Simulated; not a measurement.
Q: Species: Fl. Configuration: [Rn] 5f14 6d10 7s2 7p2 (a chosen configuration; the ground configuration is not known). Calculated with a radial shooting solver on a logarithmic mesh with Libxc functionals: Dirac Kohn-Sham, BLYP, spin-unpolarised, spherical densities, finite nucleus; open shells fill j = l - 1/2 first; Fermi nuclear charge, rms radius 6.1 fm (estimated from 0.836 A^(1/3) + 0.57 fm). Some entries of the table are withheld. Estimate them.

orbital,occ.,eigenvalue (hartree),<1/r> (bohr^-1),<r> (bohr)
1s1/2,2,-7384.072,194.8,0.009487
2s1/2,2,-1513.520,52.58,0.03886
2p1/2,2,-1478.625,53.63,0.02992
2p3/2,4,-1037.056,29.38,0.04369
3s1/2,2,-407.1250,18.30,0.1034
3p1/2,2,-389.2026,18.45,0.09523
3p3/2,4,-282.1268,12.00,0.1198
3d3/2,4,-253.2218,11.90,0.1020
3d5/2,6,-235.3637,10.98,0.1085
4s1/2,2,-117.2412,7.752,0.2219
4p1/2,2,-108.2749,(1),0.2170
4p3/2,4,-77.59578,(2),0.2615
4d3/2,4,-63.48273,5.355,0.2527
4d5/2,6,-58.62988,5.026,0.2644
4f5/2,6,(3),4.816,0.2434
4f7/2,8,(4),4.694,0.2488
5s1/2,2,-30.88935,3.582,0.4378
5p1/2,2,(5),3.490,0.4436
5p3/2,4,(6),2.643,0.5302
5d3/2,4,-11.93733,2.442,0.5583
5d5/2,6,-10.69407,2.306,0.5837
6s1/2,2,-5.80040,1.606,0.8861
6p1/2,2,-4.28927,1.498,0.9399
5f5/2,6,(7),1.949,0.6668
5f7/2,8,(8),1.898,0.6826
6p3/2,4,-2.35667,1.132,1.167
6d3/2,4,-0.62024,(9),1.498
7s1/2,2,-0.47959,0.5843,2.221
6d5/2,6,-0.46350,(10),1.620
7p1/2,2,-0.17834,0.4542,2.844
7p3/2,0,-0.05264,0.2857,4.455

A: 
(1) 4p1/2 <1/r> (bohr^-1): 7.709
(2) 4p3/2 <1/r> (bohr^-1): 5.522
(3) 4f5/2 eigenvalue (hartree): -40.13276
(4) 4f7/2 eigenvalue (hartree): -38.69669
(5) 5p1/2 eigenvalue (hartree): -26.81384
(6) 5p3/2 eigenvalue (hartree): -17.91487
(7) 5f5/2 eigenvalue (hartree): -3.60561
(8) 5f7/2 eigenvalue (hartree): -3.33467
(9) 6d3/2 <1/r> (bohr^-1): 0.8719
(10) 6d5/2 <1/r> (bohr^-1): 0.8027

The calculation behind this took 0.23 s of wall time on one thread (processor not recorded).
